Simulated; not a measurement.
The gradient vanishes at this geometry of Na(OH).

```xyz
3

Na    -1.0467    -0.8310    -0.8851
O      0.2129     0.1688     0.1800
H      0.8339     0.6622     0.7051
```
Charge 0, spin multiplicity 1.

A frequency calculation with PBE0-D3(BJ)/def2-TZVP, restricted follows. What does it show?

Minimum. Harmonic wavenumbers (cm⁻¹): 178, 178, 580, 4000. The finite-difference Hessian keeps the D3 coordination weights fixed.
